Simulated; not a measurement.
Computed with an electronic-structure code on PBE0-D4/def2-TZVP structures; ΔE is electronic, products minus reactants. CCSD(T)/CBS adds triple-zeta CCSD(T) − MP2 to the extrapolated MP2 energy (def2 sets, frozen cores). Functionals use def2-TZVPP. B3LYP here is the variant with VWN-RPA as its local correlation; programs differ in this. One conformer a species, not always the lowest.

Consider the formal exchange of groups at a B–F bond: `COB(F)OC` + `CSC(C)N` → `COB(N)OC` + `CSC(C)F`.

(1) Is it downhill or uphill in electronic energy at CCSD(T)/CBS, and by how much? (An estimate is asked.)

(2) What do these levels give: r2SCAN-D4, ωB97X-V, B2PLYP, PBE, B3LYP, HF/def2-TZVPP, SCS-MP2/def2-TZVPP, CCSD/def2-TZVPP, CCSD(T)/def2-TZVPP, MP2/def2-QZVPP, HF/CBS(def2), MP2/CBS(def2)? (Best estimate.)

Largest T1 diagnostic among the species: 0.012.

Answers

(1) The program gave: Uphill: ΔE = +63.1 kJ/mol.

(2) The program gave: r2SCAN-D4 57.5, ωB97X-V 55.5, B2PLYP 60.9, PBE 55.7, B3LYP 56.5, HF/def2-TZVPP 62.5, SCS-MP2/def2-TZVPP 66.6, CCSD/def2-TZVPP 64.3, CCSD(T)/def2-TZVPP 64.7, MP2/def2-QZVPP 68.2, HF/CBS(def2) 62.7, MP2/CBS(def2) 67.5 kJ/mol.

Wall-clock times of runs on species here (12 to 14 atoms): PBE0-D4/def2-TZVPP single point (4 runs), 2 to 4.3 s each; CCSD(T)/def2-TZVPP single point (4 runs), 2.6 to 6.3 min each. They ran on 4 to 8 threads of Arm Neoverse V1 or Arm Neoverse V2 (where recorded). Some hosts were shared with other jobs. The program was a development build.
